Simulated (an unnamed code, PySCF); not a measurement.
Ga(Cl)2(OH)(OH2) (Cl2GaH3O2), SMILES O.[OH][Ga]([Cl])[Cl] (of its parts, which are bonded in the computed structure), neutral, multiplicity 1. Atoms are numbered in the order given.

```xyz
8

Ga    -0.1296     0.0996    -0.0883
Cl     1.5875     0.0041    -1.3923
Cl     0.2054     0.1822     2.0577
O     -1.6880     0.7644    -0.7169
H     -1.6177     1.4743    -1.3663
O     -1.1163    -1.7367    -0.1038
H     -1.9727    -1.4001    -0.4342
H     -1.2613    -2.0336     0.8103
```
Charge 0, spin multiplicity 1.

The structure is a stationary point at B3LYP-D3(BJ)/def2-SVP. The structure was generated by enumeration; whether it is a known compound was not checked. One conformer was computed; it need not be the lowest.

Two levels are set side by side: PBE-D3(BJ)/def2-SVP (unnamed code) and B3LYP-D3(BJ)/def2-SVP (unnamed code). Each level has its own optimised geometry; the coordinates shown are those of the second. Frequencies come from the Hessian of PySCF at each geometry. Differences are taken from unrounded values.

| quantity | B3LYP-D3(BJ) | PBE-D3(BJ) | PBE-D3(BJ) minus B3LYP-D3(BJ) |
|---|---|---|---|
| mean bond length (Å) | 1.591 | 1.602 | 0.011 |
| bond Ga1–Cl2 (Å) | 2.158 | 2.160 | 0.002 |
| bond Ga1–Cl3 (Å) | 2.174 | 2.173 | -0.001 |
| bond Ga1–O4 (Å) | 1.807 | 1.829 | 0.022 |
| bond Ga1–O6 (Å) | 2.085 | 2.105 | 0.021 |
| bond O4–H5 (Å) | 0.965 | 0.974 | 0.009 |
| bond O6–H7 (Å) | 0.978 | 0.994 | 0.016 |
| bond O6–H8 (Å) | 0.972 | 0.981 | 0.009 |
| highest harmonic wavenumber (cm⁻¹) | 3868 | 3752 | -116 |
| mean harmonic wavenumber (cm⁻¹) | 1004 | 980 | -24 |
| zero-point energy (kcal/mol) | 25.84 | 25.22 | -0.62 |

GGA bonds tend to be longer and softer than those of functionals with exact exchange. Differences between two approximate levels are no errors against the true value.
